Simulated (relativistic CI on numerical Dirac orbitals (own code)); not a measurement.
Rg XC: computed level list

Calculated at this level of theory: Dirac-Coulomb-Breit CI, orbitals from a KLI potential per configuration, QED by a radiative potential, unscaled Slater integrals (own radial code, finite nucleus).

Configurations in the expansion (outside the closed core [Ne]): 3s²3p⁶3d⁴, 3s²3p⁵3d⁵, 3s²3p⁴3d⁶, 3s3p⁶3d⁵, 3p⁶3d⁶, 3s3p⁵3d⁶, 3s²3p⁶3d³4s, 3s²3p⁶3d³4p, 3s²3p⁶3d³4d, 3s²3p⁵3d⁴4s, 3s²3p⁶3d³4f, 3s²3p⁶3d²4s², 3s²3p⁶3d²4s4p, 3s²3p⁶3d²4s4d, 3s²3p⁶3d³5s, 3s²3p⁶3d²4p². Levels of other configurations are missing.

The lowest level is 3s²3p⁶3d⁴ ³P0, with 62 % of that term; Hund's rules for 3s²3p⁶3d⁴ give ⁵D with J = 0, of which the calculation keeps J, while another term leads.

```
No.  Configuration  Term  J   E (eV)   %  Next component (%)
  1      3s²3p⁶3d⁴    ³P  0     0.00  62               21 ⁵D
  2      3s²3p⁶3d⁴    ⁵D  1   468.71  50               50 ³P
  3      3s²3p⁶3d⁴    ¹G  4   484.37  28               27 ³F
  4      3s²3p⁶3d⁴    ¹D  2   495.33  23               21 ³D
  5      3s²3p⁶3d⁴    ³F  3   499.96  33               20 ³G
  6      3s²3p⁶3d⁴    ⁵D  2   949.78  63               16 ³P
  7      3s²3p⁶3d⁴    ⁵D  0   952.37  68               26 ¹S
  8      3s²3p⁶3d⁴    ³H  4   953.67  41               29 ⁵D
  9      3s²3p⁶3d⁴    ⁵D  3   959.23  46               23 ³G
 10      3s²3p⁶3d⁴    ³H  5   960.03  65               35 ³G
 11      3s²3p⁶3d⁴    ¹I  6   962.14  58               42 ³H
 12      3s²3p⁶3d⁴    ³F  3   975.85  44               28 ³G
 13      3s²3p⁶3d⁴    ³D  1   975.99  48               36 ³P
 14      3s²3p⁶3d⁴    ³G  4   976.49  48               44 ¹G
 15      3s²3p⁶3d⁴    ³F  2   982.09  34               29 ³P
 16     3p⁵3d⁵(2D)   ³F°  4  1001.19  32              23 ⁵D°
 17      3s²3p⁶3d⁴    ³F  2  1004.87  58               25 ³P
 18     3p⁵3d⁵(2D)   ³P°  2  1011.39  24              19 ³D°
 19      3s²3p⁶3d⁴    ³F  4  1012.99  64               31 ¹G
 20     3p⁵3d⁵(2D)   ³D°  3  1028.64  30              16 ³F°
 21      3s²3p⁶3d⁴    ¹D  2  1039.50  58               21 ³P
 22      3s²3p⁶3d⁴    ¹S  0  1072.82  65               34 ³P
 23     3p⁵3d⁵(2F)   ³D°  1  1078.49  32              22 ³P°
 24      3s²3p⁶3d⁴    ⁵D  4  1437.28  45               24 ³H
 25      3s²3p⁶3d⁴    ⁵D  3  1440.18  42               37 ³F
 26      3s²3p⁶3d⁴    ³H  6  1446.15  58               42 ¹I
 27      3s²3p⁶3d⁴    ³G  5  1447.91  65               35 ³H
 28      3s²3p⁶3d⁴    ³D  1  1449.99  38               31 ⁵D
 29     3p⁵3d⁵(6S)   ⁷P°  4  1460.13  28              26 ⁵D°
 30      3s²3p⁶3d⁴    ³F  2  1464.60  45               33 ³P
```

Energies count from the lowest computed level; ° marks odd parity. Percentages are summed over parent terms; the parents shown are those of the largest component, closed shells are left out there.

The mean weight of the leading LS term, summed over parents, in these 30 levels is 46 %, and that of the leading jj configuration (from the same eigenvectors) 100 %, so jj coupling describes them better and the LS labels are nominal.

At this charge energies of transitions that change n are usually good to better than 1 %, and those within a shell (Δn = 0) to a few per cent.

LS names give the leading component of a level, which can be under half, so a name can repeat, a term be missing and a line seem to break the LS rules.

Timing: the calculation behind this took 2.1 s of wall time on one thread (processor not recorded).
